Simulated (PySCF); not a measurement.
Species: C₇H₉O₂P.
SMILES: `C=CC1=C(C)[P@]1(=O)C(C)=O`

Computed, not measured: TDDFT PBE0/def2-SVPD, vertical, gas phase, core orbitals frozen in the response (PySCF 2.14.0, density-fitted response routines). Isolated species at its PBE0-D3(BJ)/def2-SVP geometry (one conformer only). Torsions of this conformer, `[CH2:1]=[CH:2][C:3]1=[C:4]([CH3:5])[P@:6]1(=[O:7])[C:8]([CH3:9])=[O:10]`: C1–C2–C3–C4 -178°, C4–P6–C8–C9 161°.

Computed states:

| state | E (eV) | f |
| --- | --- | --- |
| S1 | 3.58 | 0.0004 |
| S2 | 4.36 | 0.0076 |
| S3 | 4.49 | 0.0062 |
| S4 | 4.82 | 0.018 |
| S5 | 4.84 | 0.033 |
| S6 | 5.61 | 0.426 |
| S7 | 5.74 | 0.0017 |
| S8 | 6.35 | 0.014 |
| S9 | 6.38 | 0.0030 |
| S10 | 6.44 | 0.077 |

Each state is given a Gaussian of 0.3 eV full width at half maximum, with ε(max) = 2.175×10⁸ f / Δν̃ (Δν̃ the width in cm⁻¹). The width is an assumption, not a result. The curve ends short of the highest state used, and states not computed would add to its high-energy end.

Task: What does the envelope look like, and where are its maxima?

Result: 
λ (nm), ε (L mol⁻¹ cm⁻¹) and a bar:
```
    212.2       7788 ######
    215.5      21280 #################
    218.9      35612 #############################
    222.2      36944 ##############################
    225.6      24806 ####################
    229.0      11118 #########
    232.3       3587 ###
    235.7        819 #
    239.0        240 
    242.4        429 
    245.7       1156 #
    249.1       2430 ##
    252.4       3765 ###
    255.8       4515 ####
    259.1       4246 ###
    262.5       3227 ###
    265.8       2149 ##
    269.2       1411 #
    272.5       1123 #
    275.9       1090 #
    279.2       1114 #
    282.6       1069 #
    285.9        927 #
    289.3        711 #
    292.6        490 
    296.0        297 
    299.4        161 
    302.7         80 
    306.1         35 
    309.4         14 
    312.8          5 
    316.1          3 
    319.5          3 
    322.8          5 
    326.2          8 
    329.5         13 
    332.9         20 
    336.2         26 
    339.6         33 
    342.9         37 
    346.3         39 
    349.6         38 
    353.0         34 
    356.3         29 
    359.7         23 
    363.0         17 
    366.4         12 
    369.8          8 
    373.1          5 
    376.5          3 
    379.8          2 
    383.2          1 
    386.5          1 
    389.9          0 
    393.2          0 
    396.6          0
```

Maxima: 347 nm (3.58 eV), ε about 39, made up of S1 (100%); 279 nm (4.44 eV), ε about 1100, made up of S2 (52%) and S3 (45%) (hardly more than a shoulder); 257 nm (4.83 eV), ε about 4500, made up of S4 (34%) and S5 (65%); 221 nm (5.61 eV), ε about 38000, made up of S6 (100%) (ε in L mol⁻¹ cm⁻¹; maxima over ε = 5, shares over 10%).

Task: On this curve, what absorbance would a 10⁻⁴ mol/L sample give at 266 nm over a 1 cm path?

Result: 266 nm is 4.661 eV, where ε is about 2100 L mol⁻¹ cm⁻¹, so A = ε c l ≈ 0.21 (Beer–Lambert, with the gas-phase spectrum and the assumed width).

Task: Coming from long wavelengths, where does ε first pass 100 L mol⁻¹ cm⁻¹?

Result: At about 302 nm (4.11 eV), 0.53 eV above S1.

Task: What would ε be at 5.61 eV, the highest of these maxima, with half the width (0.15 eV)?

Result: About 76400 L mol⁻¹ cm⁻¹ against 38400, a factor of about 1.99; a lone state at its own centre would give exactly 2.

All these states lie below the vertical ionisation energy of 8.89 eV (ΔSCF).

The TDDFT PBE0/def2-SVPD run behind this (19 atoms in its input) took 12 min (wall time) on one thread of Arm Neoverse V1, with a peak memory of 1.2 GiB. The host was shared with other jobs, which can slow a run.
